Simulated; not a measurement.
Values are calculated unless marked as measured or tabulated.
The ytterbium ion Yb2+, 68 electrons, occupied as [Xe] 4f14.

Level of theory: scalar-relativistic Kohn-Sham, TASK exchange with Perdew-Wang LDA correlation, spin-polarised, spherical densities, finite nucleus; meta-GGA in the generalised Kohn-Sham scheme; Fermi nuclear charge, rms radius 5.3108 fm (a radial shooting solver on a logarithmic mesh with Libxc functionals).

Energy parts (hartree):
| part | energy |
|---|---|
| total | -14056.9145 |
| kinetic | 15314.0098 |
| electron-nucleus | -34570.7357 |
| Hartree | 5490.4240 |
| exchange-correlation | -290.6125 |

Orbitals (lengths in bohr, moments of r in powers of bohr; <r^-3> diverges for s and p1/2; r(90%) holds 90 % of the orbital's charge):
orbital  occ.  eigenvalue (hartree)      <r^2>       <r^4>  r(90%)  <r^-3>
1s          2             -2253.860  0.0005307   7.581e-07  0.0357       -
2s          2             -383.4299   0.008224   0.0001166   0.129       -
2p          6             -337.9857   0.006724  0.00008954   0.121   15970
3s          2             -87.17907    0.05377    0.004363   0.318       -
3p          6             -73.43087    0.05427    0.004633   0.324    3497
3d         10             -56.63041    0.04517    0.003616   0.305   457.9
4s          2             -17.75611     0.2704      0.1068   0.703       -
4p          6             -13.21837     0.3075      0.1422   0.757   792.3
4d         10              -7.20764     0.3668      0.2219   0.846   87.37
5s          2              -2.67617      1.661       4.139    1.76       -
5p          6              -1.61275      2.307       8.270    2.09   99.92
4f         14              -0.61488     0.8022       2.122    1.34   12.42

The highest occupied level is 4f at -16.732 eV. The density falls to 0.001 e/bohr^3 at r = 3.22 bohr. The electron density at the nucleus is 1.089e+06 e/bohr^3 (large components only).

Time and hardware: the run behind this needed 0.23 s (wall time) on one thread (processor not recorded).
